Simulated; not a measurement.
Results of a calculation; reference values are marked as such.
The boron ion B3+, 2 electrons, occupied as 1s1.75 2s0.25 (fractional occupations, a model configuration). Level of theory: non-relativistic Kohn-Sham, LDA (Slater exchange, Perdew-Wang correlation), spin-polarised, spherical densities, point nucleus; open shells are filled with parallel spins first (a radial shooting solver on a logarithmic mesh with Libxc functionals).

Normalised radial functions P(r) = r R(r), r in bohr:

```
   r/bohr * 1s up, o 1s down, + 2s up (the largest magnitude, 1.58, reaches the edge; | marks zero, & curves that meet)
  0.01652                             | +  &
  0.02018                             | +    &
  0.02445                             | +     &
  0.02986                             |  +     &
  0.03648                             |  +       &
   0.0442                             |   +        &
  0.05398                             |   +          &
  0.06593                             |    +           &
  0.08053                             |     +            &
  0.09758                             |     +               &
   0.1192                             |      +                &
   0.1456                             |      +                 o*
   0.1778                             |      +                   &
   0.2154                             |      +                   &
   0.2631                             |     +                   &
   0.3214                             |   +                   &
   0.3925                             | +                  &
   0.4756                            +|                 &
   0.5809                        +    |            &
   0.7096                     +       |        &
   0.8597                 +           |     &
     1.05               +             |  &
    1.283              +              |&
    1.567               +             &
    1.898                  +          &
    2.318                     +       &
    2.832                         +   &
    3.459                           + &
    4.191                            +&
    5.119                             &
```

1s up: eigenvalue -242.21 eV, 0 radial nodes, <r> = 0.323 bohr, 90 % of the charge inside 0.578 bohr. 1s down: eigenvalue -238.14 eV, 0 radial nodes, <r> = 0.325 bohr, 90 % of the charge inside 0.582 bohr. 2s up: eigenvalue -46.173 eV, 1 radial node at r = 0.441 bohr, <r> = 1.48 bohr, 90 % of the charge inside 2.27 bohr.

The calculation behind this took 0.05 s (wall time) on one thread (processor not recorded).
